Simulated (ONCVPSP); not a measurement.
# Pseudopotential generation for Ca: ONCV, PBE, scalar-relativistic.

| Quantity | Value |
| --- | --- |
| Element | calcium |
| Generator | ONCVPSP 4.0.1 |
| Type | optimised norm-conserving Vanderbilt (ONCV) |
| Functional | PBE |
| Relativity | scalar-relativistic |
| Frozen core | [Ne] |
| Valence charge | 10 |
| Reference configuration | 3s2 3p6 4s1 (charge +1) |
| Partial waves | 3s+4s: rc 1.60 bohr, ncon 3, nbas 7, qcut 7.4 1/bohr, 2 projectors; 3p: rc 1.80 bohr, ncon 3, nbas 7, qcut 8.5 1/bohr, 2 projectors, debl 1 Ha; d scattering state at 0.18 Ha: rc 1.90 bohr, ncon 4, nbas 7, qcut 5.5 1/bohr, 2 projectors, debl 2 Ha |
| Local potential | polynomial inside 1.55 bohr (lpopt 5, dvloc0 0 Ha) |
| Core correction | none |

In the p channel the program set the typed energies aside and used -1.282, 0.250 Ha. In the d channel the program set the typed energies aside and used -0.306, 1.694 Ha.

All-electron outer shells of the reference configuration (PBE, scalar-relativistic, ld1.x):

| shell | level (eV) | outermost node (bohr) | outermost maximum (bohr) |
| --- | --- | --- | --- |
| 3s | -53.99 | 0.45 | 0.99 |
| 3p | -34.88 | 0.42 | 1.04 |
| 4s | -8.96 | 1.42 | 3.13 |

What the tests gave:

```
Cutoffs needed           : 18 Ha and 22 Ha (the cutoffs (Ha) at which the residual kinetic energy of the hardest occupied pseudo-wave falls to 1 and 0.1 mHa per electron) The cutoffs count occupied waves only; projector 2 of the d channel, the hardest unoccupied one, needs 52 Ha at the loose tolerance.
Ghost test               : no bound ghost flagged; no localised positive-energy state flagged
Largest excitation error : +22 meV (all-electron minus pseudo) for 3s2 3p6 3d1 4s0, out of 4 test configurations
```

Generation and tests took about 2.5 s on one core of a shared server CPU.
